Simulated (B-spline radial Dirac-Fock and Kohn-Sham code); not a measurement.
## The Kr-like isoelectronic sequence (36 electrons), Z = 78 to 90

Calculated with a radial atomic solver, using ΔSCF Dirac-Fock with Breit, self-energy and vacuum polarisation, finite nucleus, configuration average. Binding energies in eV, tabulated ground configurations ([Ar] 3d10 4s2 4p6 throughout). The model has no electron correlation.

```tsv
ion	1s	2p3/2	3p3/2	3d3/2	outermost level	NIST ionisation energy
Pt⁴²⁺	80421.8	13594.7	4596.9	4164.3	2171.3 (4p3/2)	2171 ± 4
Au⁴³⁺	?	?	?	?	?	?
Hg⁴⁴⁺	85288.3	14472.2	4946.7	4498.4	2353.3 (4p3/2)	2354 ± 4
Tl⁴⁵⁺	87793.4	14921.7	5126.5	4670.3	2447.1 (4p3/2)	2447 ± 4
Pb⁴⁶⁺	90347.0	15378.3	5309.7	4845.5	2542.8 (4p3/2)	2543 ± 4
Bi⁴⁷⁺	92950.6	15842.2	5496.1	5024.0	2640.3 (4p3/2)	2641 ± 4
Po⁴⁸⁺	95604.4	16313.3	5685.9	5205.7	2739.7 (4p3/2)	2740 ± 4
At⁴⁹⁺	98311.4	16791.6	5879.0	5390.8	2840.9 (4p3/2)	2841 ± 4
Rn⁵⁰⁺	101066.6	17277.2	6075.5	5579.1	2944.0 (4p3/2)	2944 ± 4
Fr⁵¹⁺	103879.4	17770.0	6275.3	5770.8	3048.9 (4p3/2)	3049 ± 4
Ra⁵²⁺	106746.4	18270.1	6478.5	5965.8	3155.7 (4p3/2)	3155 ± 4
Ac⁵³⁺	109672.2	18777.4	6685.1	6164.2	3264.4 (4p3/2)	3264 ± 5
Th⁵⁴⁺	112649.2	19292.1	6895.0	6365.9	3375.0 (4p3/2)	3375 ± 5
```

Q: Fill in the row of Au⁴³⁺.

A: 1s 82831.6, 2p3/2 14029.9, 3p3/2 4770.1, 3d3/2 4329.7, outermost 2261.4 (4p3/2), NIST 2261 ± 4 eV.

NIST's values are for the lowest levels; a dash marks a value that is missing or belongs to another shell. Their kind here: theoretical.
